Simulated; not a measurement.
Fr LXVII, 21 electrons, occupied as [Ar] 3d3.

Method: scalar-relativistic Kohn-Sham, LDA (Slater exchange, Perdew-Wang correlation), spin-polarised, spherical densities, finite nucleus; open shells are filled with parallel spins first (spin-orbit coupling, left out, can overturn this in heavy ions); Fermi nuclear charge, rms radius 5.6951 fm; computed with a radial shooting solver on a logarithmic mesh with Libxc functionals.

Energy parts (eV):
total: -531455.26
kinetic: 627738.87
electron-nucleus: -1213680.84
Hartree: 60676.37
exchange-correlation: -6189.66

Orbitals (lengths in bohr, moments of r in powers of bohr):
\begin{tabular}{lrrr}
orbital & occ. & eigenvalue (eV) & <r^2> \\ \hline
1s up & 1 & -106301.8 & 0.0003059 \\
1s down & 1 & -106301.2 & 0.0003059 \\
2s up & 1 & -23477.56 & 0.004549 \\
2s down & 1 & -23458.28 & 0.004544 \\
2p up & 3 & -20642.83 & 0.003941 \\
2p down & 3 & -20626.48 & 0.003935 \\
3s up & 1 & -8988.328 & 0.02674 \\
3s down & 1 & -8965.637 & 0.02679 \\
3p up & 3 & -8172.328 & 0.02732 \\
3p down & 3 & -8149.981 & 0.02739 \\
3d up & 3 & -7518.005 & 0.02171 \\
3d down & 0 & -7490.249 & 0.02179 \\
\end{tabular}

The highest occupied level is 3d up at -7518.0 eV. The density falls to 0.001 e/bohr^3 at r = 0.51 bohr. For comparison, the ionisation energy in NIST's Atomic Spectra Database is 7670 eV (theoretical). In exact Kohn-Sham theory the highest level is minus the ionisation energy, but local and semilocal functionals leave it too shallow, through self-interaction and a potential that decays too fast; potentials with the right tail come closer. The electron density at the nucleus is 4.419e+06 e/bohr^3 (large components only). Summed over all electrons, <r^2> = 0.3161 bohr^2, which gives a Langevin (diamagnetic) susceptibility term of -0.25 x 10^-6 cm^3/mol. The spin density at the nucleus is -151.7 e/bohr^3 (1s -37.0, 2s -364.1, 3s 249.5). Spin moment in Bohr magnetons: 3.

Run time: the run behind this took 0.23 s of wall time on one thread (processor not recorded).
